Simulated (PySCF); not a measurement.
PySCF input:

```python
from pyscf import gto, scf, dft

mol = gto.M(
    atom='''
    Ca    0.00000000    0.00000000    0.00000000
    Cl    0.00000000    0.00000000    2.46962058
    Cl   -0.00000000   -0.00000000   -2.46962058
    ''',
    basis='def2-tzvpd',
    charge=0,
    spin=0,
    verbose=4,
)

mf = scf.RHF(mol).density_fit(auxbasis='def2-universal-jkfit')
mf.conv_tol = 1e-9
mf.max_cycle = 100
mf.max_memory = 1500
mf.kernel()
if not mf.converged:
    mf = mf.newton()
    mf.kernel(mf.make_rdm1())
mf.analyze()
```

What final total energy does it print?

-1595.97558 Eh (HF/def2-TZVPD).
